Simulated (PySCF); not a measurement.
Heteronuclear NMR

Structure with atom numbers: `[OH:1][c:2]1[cH:3][cH:4][cH:5][cH:6][c:7]1[F:8]`; H(Xn) means a hydrogen on atom n.

[PySCF: structure optimised with GFN2-xTB; GIAO PBE0/pcSseg-1 shieldings; relativity neglected; no solvent; one computed conformer]

(1) Predict the 19F NMR data.

(2) Where does 17O resonate?

Answers

(1) 
```csv
atoms,environment,σ (ppm),δ (ppm)
F8,aryl fluorine,332.2,-153.8
```

Shieldings were converted by a linear fit to measured shifts: 19F: δ = 146.13 − 0.903σ +14.6 on sp3 carbon (rms 6.0 ppm, 223 shifts, 7.0 ppm with the 5 outliers that the fit left out vs CFCl3, solution or neat liquid). A few per cent of atoms miss by over 2 rms, more outside the fitted compound classes.

On a 500 MHz spectrometer 19F resonates near 470.5 MHz, so 1 ppm is 470.5 Hz.

(2) 
| atoms | environment | σ (ppm) | δ (ppm) |
| --- | --- | --- | --- |
| O1 | phenol-type oxygen | 236.0 | 51.7 |

Shieldings were converted by a linear fit to measured shifts: 17O: δ = 266.70 − 0.911σ (rms 10.7 ppm, 155 shifts, 12.2 ppm with the 3 outliers that the fit left out vs liquid water, solution or neat liquid). A few per cent of atoms miss by over 2 rms, more outside the fitted compound classes.

On a 300 MHz spectrometer 17O resonates near 40.7 MHz, so 1 ppm is 40.7 Hz.

The PBE0/pcSseg-1 NMR shielding run behind this (13 atoms in its input) needed 17 s (wall time) on one thread (processor not recorded).
